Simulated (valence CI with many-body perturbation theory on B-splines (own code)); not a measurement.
**E1 transitions of Po³⁺**

Computed by valence CI with perturbative core correlation (CI+MBPT): three valence electrons over a frozen Dirac-Fock core [Xe] 4f14 5d10, radial functions for each j: 11 s, 11 p, 9 d, 7 f, 5 g, 2 h, 1 i, with the one-electron correlation potential Σ1 (screened to all orders), the two-electron term Σ2, the three-electron term Σ3, Breit, model QED; selected single and double excitations, second order for the rest, scaled by the run's own slope (own B-spline code, finite nucleus).

No measured levels were compared; by estimate levels hold to about 250 cm⁻¹ or 0.2 % of their energy and the worst to 1 %, as in measured heavy ions of charge 2 to 7; those with d or f electrons hold less well. Core correlation moves these levels by up to 10000 cm⁻¹, and in measured spectra 5 to 20 % of such shifts remained as error; rates that hang on mixing are uncertain with them. The list stops below the first excitations out of the core.

Lines 1 to 46 of 46 in falling wavelength, among levels below 199762 cm⁻¹, chosen from the strongest by gf and those to the six lowest levels. Wavelengths and rates use the calculated energies, so an error of 300 cm⁻¹ moves a line at 961.2 nm by 2.9 % and its rate by three times that or more. Electric multipoles are in the length gauge, E1 and E2 with the static RPA response of the core. Weak lines are less certain than strong ones. Lines between different terms over intervals too small for the method are left out, as are lines whose strength nearly cancels. The highest levels of a list are the least certain.

Names give the largest LS component (configuration and term), which can be under half, so a name can repeat, a term be missing and a line seem to break the LS rules; names also repeat where a configuration has a term twice. Letters in brackets count levels of one name in rising energy.

```
λ vac (nm)              Upper              Lower   A (s⁻¹)  S (a.u.) with core polarisation  S without
     961.2     6s2 7p 2P°_3/2      6s 6p2 2P_3/2  2.77e+04                         4.85e-02   4.91e-02
     890.5     6s2 7p 2P°_3/2      6s 6p2 2S_1/2  1.41e+05                         1.96e-01   1.98e-01
     851.9     5f 6s2 2F°_5/2      6s 6p2 2P_3/2  1.46e+05                         2.67e-01   2.60e-01
     409.8     6s2 7p 2P°_3/2  6s2 6d 2D_5/2 [b]  6.09e+07                         8.28e+00   8.25e+00
     404.7     6s2 7p 2P°_1/2      6s2 6d 2D_3/2  1.11e+08                         7.28e+00   7.33e+00
     389.6     5f 6s2 2F°_7/2  6s2 6d 2D_5/2 [b]  4.18e+07                         9.75e+00   1.02e+01
     388.6     5f 6s2 2F°_5/2  6s2 6d 2D_5/2 [b]  2.81e+06                         4.88e-01   5.13e-01
     353.6     6s2 7p 2P°_1/2      6s2 7s 2S_1/2  2.11e+08                         9.20e+00   9.66e+00
     307.6     6s2 7p 2P°_3/2      6s2 6d 2D_3/2  2.20e+07                         1.27e+00   1.25e+00
     295.5     5f 6s2 2F°_5/2      6s2 6d 2D_3/2  1.53e+08                         1.17e+01   1.25e+01
     294.8     6s2 7p 2P°_1/2      6s 6p2 2P_1/2  2.26e+06                         5.71e-02   5.89e-02
     277.1     6s2 7p 2P°_3/2      6s2 7s 2S_1/2  4.13e+08                         1.73e+01   1.80e+01
     254.5     6s2 7p 2P°_3/2  6s2 6d 2D_5/2 [a]  2.13e+08                         6.92e+00   6.87e+00
     246.5     5f 6s2 2F°_7/2  6s2 6d 2D_5/2 [a]  2.17e+08                         1.28e+01   1.42e+01
     246.1     5f 6s2 2F°_5/2  6s2 6d 2D_5/2 [a]  1.52e+07                         6.69e-01   7.47e-01
     239.7     6s2 7p 2P°_3/2      6s 6p2 2P_1/2  5.86e+06                         1.59e-01   1.62e-01
     227.6     6s2 7p 2P°_1/2      6s 6p2 2D_3/2  1.51e+08                         1.76e+00   1.77e+00
     193.3     6s2 7p 2P°_3/2      6s 6p2 2D_3/2  2.01e+07                         2.87e-01   2.87e-01
     188.4     5f 6s2 2F°_5/2      6s 6p2 2D_3/2  2.28e+08                         4.53e+00   5.19e+00
     186.9      6s 6p2 4P_1/2     6s2 6p 2P°_3/2  4.45e+06                         2.86e-02   4.49e-02
     160.8     6s2 7p 2P°_3/2      6s 6p2 4P_5/2  6.49e+07                         5.32e-01   5.20e-01
     160.6     6s2 7p 2P°_1/2      6s 6p2 4P_3/2  6.63e+06                         2.71e-02   2.73e-02
     157.6     5f 6s2 2F°_7/2      6s 6p2 4P_5/2  1.18e+08                         1.82e+00   2.13e+00
     157.4     5f 6s2 2F°_5/2      6s 6p2 4P_5/2  8.56e+06                         9.88e-02   1.17e-01
     142.7     6s2 7p 2P°_3/2      6s 6p2 4P_3/2  1.62e+05                         9.29e-04   7.75e-04
     140.0     5f 6s2 2F°_5/2      6s 6p2 4P_3/2  1.18e+07                         9.56e-02   1.14e-01
     139.4      6s 6p2 4P_3/2     6s2 6p 2P°_3/2  1.39e+07                         7.43e-02   1.20e-01
     125.6      6s 6p2 4P_5/2     6s2 6p 2P°_3/2  5.72e+07                         3.36e-01   6.10e-01
     124.2     6s2 7p 2P°_1/2      6s 6p2 4P_1/2  1.12e+06                         2.13e-03   2.57e-03
     122.1      6s 6p2 4P_1/2     6s2 6p 2P°_1/2  1.94e+08                         3.49e-01   5.34e-01
     113.3     6s2 7p 2P°_3/2      6s 6p2 4P_1/2  9.73e+05                         2.79e-03   3.22e-03
     111.0      6s 6p2 2D_3/2     6s2 6p 2P°_3/2  2.20e+08                         5.95e-01   8.11e-01
     99.92      6s 6p2 2P_1/2     6s2 6p 2P°_3/2  2.32e+08                         2.28e-01   3.83e-01
     99.91      6s 6p2 4P_3/2     6s2 6p 2P°_1/2  3.64e+06                         7.16e-03   1.16e-02
     97.55  6s2 6d 2D_5/2 [a]     6s2 6p 2P°_3/2  5.50e+08                         1.51e+00   1.58e+00
     94.59      6s2 7s 2S_1/2     6s2 6p 2P°_3/2  2.92e+09                         2.44e+00   2.40e+00
     91.49      6s2 6d 2D_3/2     6s2 6p 2P°_3/2  7.21e+07                         1.09e-01   8.47e-02
     85.17  6s2 6d 2D_5/2 [b]     6s2 6p 2P°_3/2  7.05e+09                         1.29e+01   1.67e+01
     84.44      6s 6p2 2D_3/2     6s2 6p 2P°_1/2  5.12e+08                         6.09e-01   1.00e+00
     77.86      6s 6p2 2P_1/2     6s2 6p 2P°_1/2  7.92e+09                         3.69e+00   5.24e+00
     76.58      6s 6p2 2S_1/2     6s2 6p 2P°_3/2  5.80e+09                         2.57e+00   3.61e+00
     76.10      6s 6p2 2P_3/2     6s2 6p 2P°_3/2  1.01e+10                         8.75e+00   1.25e+01
     74.58      6s2 7s 2S_1/2     6s2 6p 2P°_1/2  1.23e+09                         5.04e-01   4.31e-01
     72.64      6s2 6d 2D_3/2     6s2 6p 2P°_1/2  1.05e+10                         7.98e+00   1.04e+01
     62.92      6s 6p2 2S_1/2     6s2 6p 2P°_1/2  1.04e+08                         2.55e-02   3.99e-02
     62.59      6s 6p2 2P_3/2     6s2 6p 2P°_1/2  5.19e+07                         2.51e-02   4.91e-02
```

Run time: the run behind this took 1.9 min (wall time) on one thread of Intel Xeon at 2.3 GHz. The host was shared with other jobs.
